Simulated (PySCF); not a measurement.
**Computed structure and properties of Ce(Cp)(NCS)2**

System: Ce(Cp)(NCS)2 (singlet in the valence; each metal's 4f electrons, 1 of them, lie in its core potential, out of spins and levels); start: template (Cs). Method: PySCF 2.14.0, RKS PBE0, Ce lcecp-1-SVP with ECP47, C def2-SVP, H def2-SVP, N def2-SVP, S def2-SVP; non-relativistic Hamiltonian with scalar-relativistic core potentials where named; density fitting; no spin-orbit coupling.

Input of the relaxation:

```python
mol = gto.M(atom='''
Ce     0.00000     0.00000     0.53225
C      0.00000     1.21000     2.90955
C     -1.15080     0.37390     2.90955
C     -0.71120    -0.97890     2.90955
C      0.71120    -0.97890     2.90955
C      1.15080     0.37390     2.90955
H      0.00000     2.30000     2.95955
H     -2.18740     0.71070     2.95955
H     -1.35190    -1.86070     2.95955
H      1.35190    -1.86070     2.95955
H      2.18740     0.71070     2.95955
N      1.80830     0.00000    -1.08345
C      2.69570     0.00000    -1.87635
S      3.89630     0.00000    -2.94905
N     -1.80830     0.00000    -1.08345
C     -2.69570     0.00000    -1.87635
S     -3.89630     0.00000    -2.94905''',
    basis={'Ce': 'lcecp-1-SVP', 'C': 'def2-SVP', 'H': 'def2-SVP', 'N': 'def2-SVP', 'S': 'def2-SVP'},
    ecp={'Ce': 'lcecp-1-SVP'},
    charge=0, spin=0)
mf = dft.RKS(mol, xc='PBE0')
mf.grids.atom_grid = (50, 194)  # f atoms: unpruned, at least (60, 302)
mf = mf.density_fit()  # fitting sets: Ce AutoAux, C def2-universal-JKFIT, H def2-universal-JKFIT, N def2-universal-JKFIT, S def2-universal-JKFIT
mf.conv_tol = 1e-08; mf.max_cycle = 55
mf.kernel(dm0)  # dm0: converged density of the start geometry
# quasi-Newton relaxation in Cartesian coordinates to a largest gradient under 0.00045 Eh/bohr, steps kept in the point group
```

Run from Python with OMP_NUM_THREADS=4; the lines above give its settings. Where DIIS fails, smearing, a level shift and second-order steps follow.
It took 18 min on 4 threads of Intel(R) Xeon(R) Processor @ 2.50GHz (Skylake/Cascade Lake), with other jobs on the host, from the converged density of the start.

Course of the relaxation:

```tsv
step	energy above end (eV)	largest force component within the symmetry (eV/Å)
0	0.3946	3.493
1	0.2421	2.698
2	0.1212	1.283
3	0.0729	0.451
4	0.0551	0.117
5	0.0377	0.201
6	0.0326	0.173
7	0.0277	0.101
17	0.0004	0.048
18	0.0003	0.037
19	0.0002	0.031
20	0.0001	0.018
21	0.0001	0.011
22	0.0000	0.013
```
(The steps between are left out.)

Relaxed geometry (Cs):

```xyz
17

Ce    0.0000   -0.0154    0.2085
C     0.0000    1.2006    2.6957
C    -1.1497    0.3684    2.7185
C    -0.7118   -0.9741    2.7184
C     0.7118   -0.9741    2.7184
C     1.1497    0.3684    2.7185
H     0.0000    2.2921    2.7333
H    -2.1872    0.7045    2.7404
H    -1.3542   -1.8557    2.7617
H     1.3542   -1.8557    2.7617
H     2.1872    0.7045    2.7404
N     2.0122   -0.0006   -0.9705
C     3.0828    0.0055   -1.5179
S     4.4935    0.0134   -2.2393
N    -2.0122   -0.0006   -0.9705
C    -3.0828    0.0055   -1.5179
S    -4.4935    0.0134   -2.2393
```

| contact | Å |
| --- | --- |
| Ce1–C2 (Cp) | 2.769 |
| Ce1–N12 (NCS) | 2.332 |
| Ce1–N15 (NCS) | 2.332 |

On the finer grid (75, 302):

```yaml
HOMO: -6.80 eV
LUMO: -2.44 eV
Dipole_about_the_centre_of_mass: 4.35 D
Set_of_Mulliken_populations_of_Ce1_outside_the_core_potential: s 2.17, p 6.26, d 1.21, f 0.06
D3_BJ_dispersion_energy_not_in_the_energies: -0.506 eV
```

```json
{"atom": "Ce1", "Mulliken (e)": "1.31", "Löwdin (e)": "0.84", "spin (e)": "0.00"}
{"atom": "C2", "Mulliken (e)": "-0.16", "Löwdin (e)": "-0.08", "spin (e)": "0.00"}
{"atom": "C3", "Mulliken (e)": "-0.09", "Löwdin (e)": "-0.07", "spin (e)": "0.00"}
{"atom": "C4", "Mulliken (e)": "-0.13", "Löwdin (e)": "-0.07", "spin (e)": "0.00"}
{"atom": "C5", "Mulliken (e)": "-0.13", "Löwdin (e)": "-0.07", "spin (e)": "0.00"}
{"atom": "C6", "Mulliken (e)": "-0.09", "Löwdin (e)": "-0.07", "spin (e)": "0.00"}
{"atom": "H7", "Mulliken (e)": "0.07", "Löwdin (e)": "0.06", "spin (e)": "0.00"}
{"atom": "H8", "Mulliken (e)": "0.07", "Löwdin (e)": "0.06", "spin (e)": "0.00"}
{"atom": "H9", "Mulliken (e)": "0.07", "Löwdin (e)": "0.06", "spin (e)": "0.00"}
{"atom": "H10", "Mulliken (e)": "0.07", "Löwdin (e)": "0.06", "spin (e)": "0.00"}
{"atom": "H11", "Mulliken (e)": "0.07", "Löwdin (e)": "0.06", "spin (e)": "0.00"}
{"atom": "N12", "Mulliken (e)": "-0.37", "Löwdin (e)": "-0.29", "spin (e)": "0.00"}
{"atom": "C13", "Mulliken (e)": "0.02", "Löwdin (e)": "-0.11", "spin (e)": "0.00"}
{"atom": "S14", "Mulliken (e)": "-0.18", "Löwdin (e)": "0.01", "spin (e)": "0.00"}
{"atom": "N15", "Mulliken (e)": "-0.37", "Löwdin (e)": "-0.29", "spin (e)": "0.00"}
{"atom": "C16", "Mulliken (e)": "0.02", "Löwdin (e)": "-0.11", "spin (e)": "0.00"}
{"atom": "S17", "Mulliken (e)": "-0.18", "Löwdin (e)": "0.01", "spin (e)": "0.00"}
```

The 4f levels lie in the core potential and are missing. Their spin isn't counted.

No frequency check is given here. The steps kept the symmetry Cs of the start, so a lower state may lie off it.

Taking off one Cp (charge -1, singlet; the rest: singlet) in vacuum, both parts rigid, costs 9.08 eV; the small basis without counterpoise inflates it. Most of it is the attraction of opposite charges; other ways to part are cheaper, and one spin state was tried for the rest.

Rigid scan of Cp along the line from its metal, all other atoms held (where the atom bridges, its other bond changes as well):

| distance to the ring centre (Å) | energy (eV) |
| --- | --- |
| 2.22 | 0.747 |
| 2.32 | 0.296 |
| 2.42 | 0.066 |
| 2.52 | 0.000 |
| 2.62 | 0.053 |
| 2.72 | 0.190 |
| 2.92 | 0.619 |
| 3.22 | 1.419 |
| 3.62 | 2.463 |
| 4.12 | 3.515 |

Taking off one NCS (charge -1, singlet; the rest: singlet) in vacuum, both parts rigid, costs 7.05 eV; the small basis without counterpoise inflates it. Most of it is the attraction of opposite charges; other ways to part are cheaper, and one spin state was tried for the rest.

Rigid scan of NCS along the line from its metal, all other atoms held (where the atom bridges, its other bond changes as well):

```csv
distance to N12 (Å),energy (eV)
2.03,0.762
2.13,0.296
2.23,0.065
2.33,0.000
2.43,0.049
2.53,0.176
2.73,0.557
3.03,1.233
```

One start shape was tried, so this needn't be the lowest isomer.

An lcecp potential fixes the number of 4f electrons, so in runs with it no electron can move into or out of that shell.
